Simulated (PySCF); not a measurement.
Level of theory: B3LYP-D3(BJ)/def2-TZVP run with PySCF. Isolated molecules, 0 K electronic values unless said otherwise. One relaxed conformer stands for a flexible species; it need not be the lowest. B3LYP has the VWN-RPA correlation part, as in Gaussian. 

Reference species (SMILES): `CCC(C)C` (C–C–C–C torsion 63°) (neutral, multiplicity 1).

The HOMO is -8.61 eV.

Changed species: `C(CCC)C` (C–C–C–C torsion -180°, C–C–C–C torsion 180°).

Task: Predict the effect on the HOMO.

Result: the HOMO decreases by 0.07 eV, to -8.68 eV.
